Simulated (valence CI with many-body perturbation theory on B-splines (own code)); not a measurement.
**E1 line list for Bk LXV**

Computed by relativistic CI+MBPT: five valence electrons over a frozen Dirac-Fock core [Ar] 3d10, radial functions for each j: 11 s, 11 p, 10 d, 8 f, 5 g, 2 h, with the one-electron correlation potential Σ1, the two-electron term Σ2, the three-electron term Σ3, Breit, model QED; selected CI, second order for the rest, scaled by the run's own slope (own B-spline code, finite nucleus).

The last digits are not significant, and no measured levels were compared; by estimate large intervals hold to a few tenths of a per cent, small ones and those within an open d or f shell to about a per cent. Among the levels kept, up to 2100 cm⁻¹ of a level comes from second order outside the variational space, and about a tenth of that is noise between levels of different J, which matters for small intervals.

Lines 201 to 250 of 501 in falling wavelength, among levels below 1321.6 eV, chosen from the strongest by gf and those to the six lowest levels. Wavelengths and rates use the calculated energies. Electric multipoles are in the length gauge, E1 and E2 with the static RPA response of the core. Weak lines are less certain than strong ones. Lines between different terms over intervals too small for the method are left out, as are lines whose strength nearly cancels. Where a level lies close to another of its J and parity, the split of strength between their lines is uncertain. The highest levels of a list are the least certain.

Levels are named by their leading jj configuration (3d3/2^4 stands for four electrons in 3d with j = 3/2), which in mixed levels can hold well under half, so a name can repeat and another be missing. Letters in brackets count levels of one name in rising energy.

| λ vac (Å) | Upper | Lower | A (s⁻¹) | S (a.u.) with core polarisation | S without |
| --- | --- | --- | --- | --- | --- |
| 37.23 | (4s 4p1/2^2 4p3/2 4d5/2) J=1/2 | (4s 4p1/2^2 4p3/2^2) J=1/2 | 1.03e+12 | 5.26e-02 | 5.48e-02 |
| 37.21 | (4s^2 4p1/2^2 4d5/2) J=5/2 | (4s^2 4p1/2^2 4p3/2) J=3/2 | 9.22e+11 | 1.41e-01 | 1.47e-01 |
| 37.20 | (4s^2 4p1/2 4d3/2 4d5/2) J=5/2 | (4s^2 4p1/2 4p3/2 4d3/2) J=5/2 [a] | 4.85e+11 | 7.39e-02 | 7.71e-02 |
| 37.20 | (4s 4p1/2^2 4d3/2 4d5/2) J=5/2 [a] | (4s 4p1/2^2 4p3/2 4d3/2) J=5/2 [a] | 2.07e+11 | 3.15e-02 | 3.28e-02 |
| 37.19 | (4s^2 4p1/2 4p3/2 4d5/2) J=5/2 [a] | (4s^2 4p1/2 4p3/2^2) J=3/2 | 1.80e+11 | 2.75e-02 | 2.86e-02 |
| 37.15 | (4s^2 4p1/2 4d5/2^2) J=1/2 | (4s^2 4p1/2 4p3/2 4d5/2) J=1/2 | 5.89e+11 | 2.98e-02 | 3.11e-02 |
| 37.12 | (4s^2 4p1/2 4d3/2 4d5/2) J=3/2 [b] | (4s^2 4p1/2 4p3/2 4d3/2) J=3/2 [b] | 4.36e+11 | 4.40e-02 | 4.58e-02 |
| 37.10 | (4s 4p1/2^2 4d5/2^2) J=1/2 | (4s 4p1/2^2 4p3/2 4d5/2) J=1/2 | 3.98e+11 | 2.00e-02 | 2.09e-02 |
| 37.07 | (4s 4p1/2^2 4d5/2^2) J=5/2 | (4s 4p1/2^2 4p3/2 4d5/2) J=3/2 [a] | 2.21e+11 | 3.34e-02 | 3.47e-02 |
| 36.95 | (4s^2 4p1/2 4p3/2 4d5/2) J=3/2 [b] | (4s^2 4p1/2 4p3/2^2) J=1/2 | 9.65e+11 | 9.62e-02 | 1.00e-01 |
| 36.95 | (4s 4p1/2 4p3/2^2 4d5/2) J=3/2 | (4s 4p1/2 4p3/2^3) J=3/2 [a] | 5.35e+11 | 5.33e-02 | 5.55e-02 |
| 36.93 | (4s^2 4p1/2 4d5/2^2) J=1/2 | (4s^2 4p1/2 4p3/2 4d5/2) J=3/2 [b] | 1.54e+12 | 7.64e-02 | 7.97e-02 |
| 36.89 | (4s 4p1/2^2 4d5/2^2) J=5/2 | (4s 4p1/2^2 4p3/2 4d5/2) J=7/2 [a] | 1.54e+11 | 2.30e-02 | 2.39e-02 |
| 36.88 | (4s 4p1/2^2 4d3/2 4d5/2) J=3/2 [a] | (4s 4p1/2^2 4p3/2 4d3/2) J=1/2 [a] | 5.49e+11 | 5.44e-02 | 5.67e-02 |
| 36.87 | (4s^2 4p1/2 4d3/2 4d5/2) J=3/2 [a] | (4s^2 4p1/2 4p3/2 4d3/2) J=1/2 [a] | 2.75e+11 | 2.72e-02 | 2.83e-02 |
| 36.86 | (4s 4p1/2^2 4d5/2^2) J=7/2 | (4s 4p1/2^2 4p3/2 4d5/2) J=7/2 [b] | 3.94e+11 | 7.79e-02 | 8.12e-02 |
| 36.86 | (4s^2 4p1/2 4d3/2 4d5/2) J=3/2 [a] | (4s^2 4p1/2 4p3/2 4d3/2) J=3/2 [a] | 6.62e+11 | 6.55e-02 | 6.83e-02 |
| 36.84 | (4s 4p1/2^2 4p3/2 4d5/2) J=3/2 [b] | (4s 4p1/2^2 4p3/2^2) J=1/2 | 7.94e+11 | 7.84e-02 | 8.16e-02 |
| 36.83 | (4s 4p1/2^2 4d3/2 4d5/2) J=3/2 [a] | (4s 4p1/2^2 4p3/2 4d3/2) J=3/2 [a] | 3.01e+11 | 2.97e-02 | 3.09e-02 |
| 36.74 | (4s^2 4p1/2 4p3/2 4d5/2) J=1/2 | (4s^2 4p1/2 4p3/2^2) J=1/2 | 1.27e+12 | 6.20e-02 | 6.47e-02 |
| 36.73 | (4s^2 4p1/2 4p3/2 4f5/2) J=5/2 [c] | (4s^2 4p1/2 4p3/2 4d3/2) J=3/2 [b] | 1.01e+12 | 1.49e-01 | 1.55e-01 |
| 36.71 | (4s^2 4p1/2 4d3/2 4d5/2) J=3/2 [a] | (4s^2 4p1/2 4p3/2 4d3/2) J=5/2 [a] | 1.36e+11 | 1.33e-02 | 1.39e-02 |
| 36.66 | (4s 4p1/2^2 4p3/2 4d5/2) J=5/2 [b] | (4s 4p1/2^2 4p3/2^2) J=3/2 | 1.60e+12 | 2.34e-01 | 2.44e-01 |
| 36.65 | (4s 4p1/2^2 4p3/2 4d5/2) J=7/2 [a] | (4s 4p1/2^2 4p3/2^2) J=5/2 | 9.79e+11 | 1.90e-01 | 1.98e-01 |
| 36.63 | (4s^2 4p1/2 4d3/2 4d5/2) J=1/2 | (4s^2 4p1/2 4p3/2 4d3/2) J=1/2 [a] | 9.50e+11 | 4.61e-02 | 4.81e-02 |
| 36.59 | (4s^2 4p1/2 4p3/2 4f5/2) J=3/2 [b] | (4s^2 4p1/2 4p3/2 4d3/2) J=1/2 [b] | 6.70e+11 | 6.48e-02 | 6.75e-02 |
| 36.56 | (4s 4p1/2 4p3/2^2 4d5/2) J=5/2 [b] | (4s 4p1/2 4p3/2^3) J=3/2 [a] | 5.11e+11 | 7.40e-02 | 7.71e-02 |
| 36.52 | (4s 4p1/2^2 4p3/2 4f5/2) J=3/2 [a] | (4s 4p1/2^2 4p3/2 4d3/2) J=3/2 [b] | 2.19e+11 | 2.10e-02 | 2.19e-02 |
| 36.50 | (4s^2 4p1/2 4p3/2 4d5/2) J=5/2 [b] | (4s^2 4p1/2 4p3/2^2) J=5/2 | 3.39e+11 | 4.89e-02 | 5.10e-02 |
| 36.48 | (4s 4p1/2^2 4p3/2 4d5/2) J=3/2 [a] | (4s 4p1/2^2 4p3/2^2) J=5/2 | 1.45e+11 | 1.39e-02 | 1.45e-02 |
| 36.46 | (4s^2 4p1/2 4p3/2 4f5/2) J=1/2 | (4s^2 4p1/2 4p3/2 4d3/2) J=1/2 [b] | 4.78e+11 | 2.29e-02 | 2.38e-02 |
| 36.35 | (4s^2 4p1/2 4d5/2^2) J=7/2 | (4s^2 4p1/2 4p3/2 4d5/2) J=5/2 [a] | 8.87e+10 | 1.68e-02 | 1.76e-02 |
| 36.26 | (4s^2 4p1/2 4p3/2 4d5/2) J=7/2 [b] | (4s^2 4p1/2 4p3/2^2) J=5/2 | 1.72e+12 | 3.24e-01 | 3.38e-01 |
| 36.12 | (4s 4p1/2^2 4d5/2^2) J=5/2 | (4s 4p1/2^2 4p3/2 4d5/2) J=5/2 [a] | 9.25e+11 | 1.29e-01 | 1.35e-01 |
| 36.11 | (4s^2 4p1/2 4d5/2^2) J=3/2 | (4s^2 4p1/2 4p3/2 4d5/2) J=5/2 [a] | 2.47e+11 | 2.30e-02 | 2.40e-02 |
| 36.08 | (4s^2 4p3/2^2 4d5/2) J=3/2 | (4s^2 4p3/2^3) J=3/2 | 1.59e+12 | 1.48e-01 | 1.54e-01 |
| 36.07 | (4s 4p1/2^2 4d5/2^2) J=3/2 | (4s 4p1/2^2 4p3/2 4d5/2) J=3/2 [a] | 5.65e+11 | 5.23e-02 | 5.45e-02 |
| 36.02 | (4s^2 4p1/2 4d5/2^2) J=5/2 | (4s^2 4p1/2 4p3/2 4d5/2) J=5/2 [a] | 1.01e+12 | 1.40e-01 | 1.46e-01 |
| 35.96 | (4s^2 4p1/2 4d3/2 4f5/2) J=1/2 | (4s^2 4p1/2 4d3/2^2) J=1/2 | 5.01e+11 | 2.30e-02 | 2.39e-02 |
| 35.86 | (4s^2 4p1/2 4p3/2 4d5/2) J=3/2 [b] | (4s^2 4p1/2 4p3/2^2) J=5/2 | 1.54e+11 | 1.40e-02 | 1.46e-02 |
| 35.84 | (4s^2 4p3/2^2 4d5/2) J=3/2 | (4s 4p1/2^2 4p3/2 4d3/2) J=3/2 [b] | 2.43e+11 | 2.21e-02 | 2.31e-02 |
| 35.81 | (4s^2 4p1/2 4d5/2^2) J=3/2 | (4s^2 4p1/2 4p3/2 4d5/2) J=3/2 [a] | 1.11e+12 | 1.01e-01 | 1.05e-01 |
| 35.78 | (4s^2 4p1/2 4p3/2 4f7/2) J=7/2 [a] | (4s^2 4p1/2 4p3/2 4d3/2) J=5/2 [b] | 9.84e+11 | 1.78e-01 | 1.85e-01 |
| 35.77 | (4s^2 4p1/2 4d5/2^2) J=9/2 | (4s^2 4p1/2 4p3/2 4d5/2) J=9/2 | 3.91e+11 | 8.83e-02 | 9.21e-02 |
| 35.76 | (4s^2 4p1/2 4d3/2 4f7/2) J=5/2 [a] | (4s^2 4p1/2 4d3/2^2) J=3/2 | 2.62e+11 | 3.55e-02 | 3.70e-02 |
| 35.70 | (4s^2 4p1/2 4p3/2 4d5/2) J=5/2 [b] | (4s^2 4p1/2 4p3/2^2) J=3/2 | 1.86e+12 | 2.51e-01 | 2.61e-01 |
| 35.70 | (4s 4p1/2^2 4d3/2 4d5/2) J=5/2 [b] | (4s 4p1/2^2 4p3/2 4d3/2) J=5/2 [a] | 1.43e+11 | 1.93e-02 | 2.01e-02 |
| 35.61 | (4s 4p1/2^2 4p3/2 4d5/2) J=7/2 [b] | (4s 4p1/2^2 4p3/2^2) J=5/2 | 6.54e+11 | 1.17e-01 | 1.22e-01 |
| 35.56 | (4s 4p1/2^2 4p3/2 4f5/2) J=7/2 | (4s 4p1/2^2 4p3/2 4d3/2) J=7/2 | 1.31e+11 | 2.32e-02 | 2.42e-02 |
| 35.52 | (4s^2 4p3/2^2 4d5/2) J=5/2 [b] | (4s^2 4p3/2^3) J=3/2 | 1.84e+12 | 2.44e-01 | 2.55e-01 |

Time and hardware: the calculation behind this needed 4.8 min on one thread of Arm Neoverse V1. The host was shared, so the time is rough.
